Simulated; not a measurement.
Input (PBE-QIDH/def2-TZVPD):

Input:
```yaml
crystal:
  periodic: [false, false, false]
  atoms:
    - {symbol: In, position_ang: [-0.00000000, -0.00000000, -0.60420182]}
    - {symbol: Cl, position_ang: [0.00000000, 0.00000000, 1.74152289]}
basis:
  gaussian:
    orbitals: def2-TZVPD
hamiltonian:
  xc: {name: PBE-QIDH}
total_charge: 1
magnetization: {spin_polarized: true, initial_magnetization: 1}
correlation: {electrons: outside_noble_gas}
```

End of the output:

```
integrals: 0.07 GiB planned
782 factors; integrals over basis functions are off by at most 9.7e-4 eV
mean field: 0.48 GiB planned
mean field evaluation 1: about -17667.9444 eV, gradient 3.0e1 eV
mean field evaluation 2: about -17667.9812 eV, gradient 3.0e1 eV
mean field evaluation 4: about -17673.2215 eV, gradient 2.7e0 eV
mean field evaluation 8: about -17673.3384 eV, gradient 1.7e-1 eV
mean field evaluation 16: about -17673.3395 eV, gradient 7.9e-4 eV
mean field evaluation 32: about -17673.3308 eV, gradient 4.7e-1 eV
mean field -17673.33954715 eV, -649.4832489381 hartree, gradient 6.3e-6 eV, S^2 0.770582; 2 other end points of the search recorded, 0 dependent functions left out
14 core orbitals not correlated
reference -17673.33955743 eV, -649.4832493157 hartree; 5, 4 occupied and 83, 84 virtual orbitals, 782 factors
second order -6.45628477 eV of doubles, -0.00000000 eV of singles
Total energy: -17675.49165235 eV, -649.5623373454 hartree
```
